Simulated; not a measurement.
Values are calculated unless marked as measured or tabulated.
Species: Rn11+. Configuration: [Xe] 4f14 5d7.

Level of theory: scalar-relativistic Kohn-Sham, exchange-only B88, spin-unpolarised, spherical densities, point nucleus (a radial shooting solver on a logarithmic mesh with Libxc functionals).

Energy parts (Ry):
| part | energy |
|---|---|
| total | -47037.7272 |
| kinetic | 54006.2546 |
| electron-nucleus | -117093.3644 |
| Hartree | 16869.4144 |
| exchange | -820.0319 |

Orbitals (lengths in bohr, moments of r in powers of bohr; <r^-3> diverges for s and p1/2; r(max) is where P^2 peaks):
\begin{tabular}{lrrrrrr}
orbital & occ. & eigenvalue (Ry) & <r^4> & r(max) & <r> & <r^-3> \\ \hline
1s & 2 & -7264.833 & 2.775e-07 & 0.009115 & 0.01503 & - \\
2s & 2 & -1333.729 & 0.00003925 & 0.05338 & 0.06321 & - \\
2p & 6 & -1132.470 & 0.00003374 & 0.04490 & 0.05799 & 35880 \\
3s & 2 & -336.9577 & 0.001396 & 0.1507 & 0.1631 & - \\
3p & 6 & -280.0760 & 0.001597 & 0.1519 & 0.1659 & 8480 \\
3d & 10 & -225.7273 & 0.001227 & 0.1239 & 0.1505 & 995.8 \\
4s & 2 & -90.17853 & 0.02942 & 0.3372 & 0.3563 & - \\
4p & 6 & -71.54794 & 0.03991 & 0.3575 & 0.3813 & 2148 \\
4d & 10 & -51.12865 & 0.05173 & 0.3618 & 0.3980 & 226.3 \\
4f & 14 & -28.86904 & 0.06918 & 0.3201 & 0.4049 & 48.37 \\
5s & 2 & -27.36336 & 0.5715 & 0.7147 & 0.7567 & - \\
5p & 6 & -21.74544 & 0.9056 & 0.7910 & 0.8453 & 478.6 \\
5d & 7 & -15.35768 & 1.758 & 0.9029 & 0.9869 & 41.77 \\
\end{tabular}

The highest occupied level is 5d at -208.95 eV. The density falls to 0.001 e/bohr^3 at r = 2.26 bohr.

The run behind this needed 0.17 s on one thread (processor not recorded).
